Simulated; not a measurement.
Calculation: frozen-core CCSD(T)/cc-pVTZ // PBE0-D4/def2-SVP.

Input:
```yaml
crystal:
  periodic: [false, false, false]
  atoms:
    - { symbol: N, position_ang: [-1.104999, -0.11753, -0.063887] }
    - { symbol: C, position_ang: [0.054942, -0.70421, -0.354634] }
    - { symbol: N, position_ang: [1.112863, 0.016718, 0.013139] }
    - { symbol: H, position_ang: [-1.968765, -0.582573, -0.302051] }
    - { symbol: H, position_ang: [-1.202208, 0.795011, 0.395777] }
    - { symbol: H, position_ang: [1.067425, 0.932528, 0.474331] }
    - { symbol: H, position_ang: [2.040742, -0.339946, -0.162673] }
basis:
  gaussian: { orbitals: cc-pVTZ }
correlation:
  method: ccsd_t
```

Output:

```
Functional definition: HF
841 factors; integrals over basis functions are off by at most 1.4e-3 eV
mean field evaluation 1: about -4054.8632 eV, gradient 3.3e1 eV
mean field evaluation 2: about -4054.8677 eV, gradient 3.3e1 eV
mean field evaluation 4: about -4057.4154 eV, gradient 3.1e0 eV
mean field evaluation 8: about -4057.4586 eV, gradient 4.1e-4 eV
mean field evaluation 16: about -4057.4562 eV, gradient 6.1e-1 eV
mean field -4057.45859887 eV, -149.1088532644 hartree, gradient 2.6e-6 eV, S^2 0.000000; 0 other end points of the search recorded, 0 dependent functions left out
3 core orbitals not correlated
reference -4057.45859887 eV, -149.1088532644 hartree; 9, 9 occupied and 134, 134 virtual orbitals, 841 factors
second order -15.52644025 eV of doubles, -0.00000000 eV of singles
cycle   1  -15.67829189 eV  change   -1.5e-1 eV  update   8.3e-2
cycle   2  -16.05083409 eV  change   -3.7e-1 eV  update   2.5e-2
cycle   3  -16.13439068 eV  change   -8.4e-2 eV  update   1.5e-2
cycle   4  -16.12037210 eV  change    1.4e-2 eV  update   4.3e-3
cycle   5  -16.12048899 eV  change   -1.2e-4 eV  update   2.0e-3
cycle   6  -16.12033048 eV  change    1.6e-4 eV  update   6.2e-4
cycle   7  -16.11997832 eV  change    3.5e-4 eV  update   2.6e-4
cycle   8  -16.12001908 eV  change   -4.1e-5 eV  update   8.1e-5
cycle   9  -16.12004557 eV  change   -2.6e-5 eV  update   2.9e-5
cycle  10  -16.12003468 eV  change    1.1e-5 eV  update   8.6e-6
perturbative correction -0.67095822 eV, -0.0246572599 hartree
Total energy: -4074.24959177 eV, -149.7259108721 hartree
```

Cost: about 13 core-seconds (a rough figure).
